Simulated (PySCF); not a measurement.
Spinor energies of Bh⁹⁴⁺ (bohrium, charge +94)

Start: [Ne] 3s2 3p1; 3p1/2 filled at m_j = +1/2. Calculated with PySCF 2.14 in an uncontracted even-tempered set (17 s from 45 bohr⁻², ratio 2.4; 15 p from 59 bohr⁻², ratio 2.4; 4 d from 190 bohr⁻², ratio 2.6; 4 f from 290 bohr⁻², ratio 2.6): generalised Hartree-Fock with the X2C-1e Hamiltonian and a Gaussian nucleus; one run each with spin-orbit coupling (SO) switched off, then screened by Boettger's factors.

```json
{"spinor shell": "1s1/2", "electrons": "2", "ε, spin-free (eV)": "-180515.2", "ε, screened SO (eV)": "-180297.7", "weight of nominal j (screened SO)": "1.000", "rms radius, screened SO (bohr)": "0.0118"}
{"spinor shell": "2s1/2", "electrons": "2", "ε, spin-free (eV)": "-43939.0", "ε, screened SO (eV)": "-43867.2", "weight of nominal j (screened SO)": "1.000", "rms radius, screened SO (bohr)": "0.0478"}
{"spinor shell": "2p1/2", "electrons": "2", "ε, spin-free (eV)": "-36402.5", "ε, screened SO (eV)": "-42951.7", "weight of nominal j (screened SO)": "1.000", "rms radius, screened SO (bohr)": "0.0392"}
{"spinor shell": "3s1/2", "electrons": "2", "ε, spin-free (eV)": "-17593.4", "ε, screened SO (eV)": "-17572.0", "weight of nominal j (screened SO)": "1.000", "rms radius, screened SO (bohr)": "0.117"}
{"spinor shell": "3p1/2", "electrons": "1", "ε, spin-free (eV)": "-15500.2", "ε, screened SO (eV)": "-17290.2", "weight of nominal j (screened SO)": "1.000", "rms radius, screened SO (bohr)": "0.109"}
```

**Question.** Where does 2p3/2 lie, and what is the 2p spin-orbit splitting (screened SO)?

**Answer.** At -34384.6 eV, 8567.1 eV above 2p1/2.

```
   quantity     spin-free   screened SO
E (hartree)  -27872.22519  -28134.70304
        M_J           1/2           1/2
       ⟨J²⟩         1.109         0.750
       ⟨L²⟩         2.000         2.152
       ⟨S²⟩         0.750         0.902
```

Each row is a mean over spinors that exchange with the open shell spreads, by up to 44.949 eV (2p1/2).

Breit and QED terms are absent; they matter most for the inner s and p1/2 levels.

Densities and radii are taken from the X2C orbitals without a picture-change correction, which distorts them close to the nucleus.

Without spin-orbit coupling the j labels of p, d and f shells carry no meaning; the spin-free column gives the mean over the occupied spinors of each nl shell, and its ⟨J²⟩ belongs to a mixture of degenerate components.
